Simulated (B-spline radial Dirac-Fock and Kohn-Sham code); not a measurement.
The M5-N45N45 Auger spectrum of Db³⁵⁺

System: the Db³⁵⁺ ion, [Xe] 4f14 5d2 (predicted ground configuration).

Calculated with a radial atomic solver, using Dirac-Fock (average of configuration) total-energy differences with a finite nucleus, the Breit interaction including its frequency dependence, and self-energy and vacuum-polarisation corrections. The two-hole levels come from diagonalising the Coulomb interaction among the jj configurations; intensities are independent-particle Coulomb rates. Kinetic energies are from the vacuum level. Correlation energy is missing from these numbers. Open outer shells are spectators and are not coupled to the holes.

```
kinetic energy (eV)  J  leading jj holes (weight)  leading LS term (weight)  intensity (%)
             1447.0  0                N4N4 (1.00)                ³P0 (0.55)            0.1
             1461.5  2                N4N4 (1.00)                ³F2 (0.64)            0.5
             1545.0  4                N4N5 (1.00)                ¹G4 (0.84)           21.3
             1545.9  1                N4N5 (1.00)                ³P1 (1.00)            6.4
             1548.3  2                N4N5 (1.00)                ³P2 (0.51)           10.0
             1554.2  3                N4N5 (1.00)                ³F3 (1.00)           10.4
             1624.4  0                N5N5 (1.00)                ¹S0 (0.55)            5.6
             1636.9  2                N5N5 (1.00)                ¹D2 (0.48)           18.9
             1642.0  4                N5N5 (1.00)                ³F4 (0.84)           26.7
```

The strongest line, by its leading LS label ³F4, lies at 1642.0 eV. The mean weight of the leading component is 1.00 in jj and 0.71 in LS coupling, so jj labels describe these levels better.
